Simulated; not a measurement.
Q: All-electron atom: Pa in [Rn] 5f2 7s2 6f1 (not the ground configuration). Method: Dirac Kohn-Sham, PBE, spin-unpolarised, spherical densities, finite nucleus; open shells fill j = l - 1/2 first; Fermi nuclear charge, rms radius 5.6995 fm; computed with a radial shooting solver on a logarithmic mesh with Libxc functionals.

Spin-orbit splittings of the eigenvalues, e(l+1/2) - e(l-1/2), with zeta = 2 splitting/(2l+1) and mean radii in bohr:

shell  occ.  splitting (eV)  zeta (eV)  <r> j=l-1/2  <r> j=l+1/2
2p        6            3625       2417      0.04661      0.05669
3p        6           832.7      555.1       0.1406       0.1588
3d       10               ?          ?       0.1370       0.1424
4p        6           215.8      143.9       0.3242       0.3605
4d       10           39.83      15.93       0.3579       0.3688
4f       14           10.27      2.933       0.3597       0.3651
5p        6           50.18      33.45       0.7118       0.7911
5d       10           7.397      2.959       0.8918       0.9204
5f        2          0.7157     0.2045        1.540        1.589
6p        6           8.234      5.490        1.691        1.920
6f        1       0.0008256  0.0002359        16.46        16.49

Estimate the 3d splitting.

A: 170.0 eV (zeta = 67.99 eV).

Timing: the calculation behind this took 0.21 s of wall time on one thread (processor not recorded).
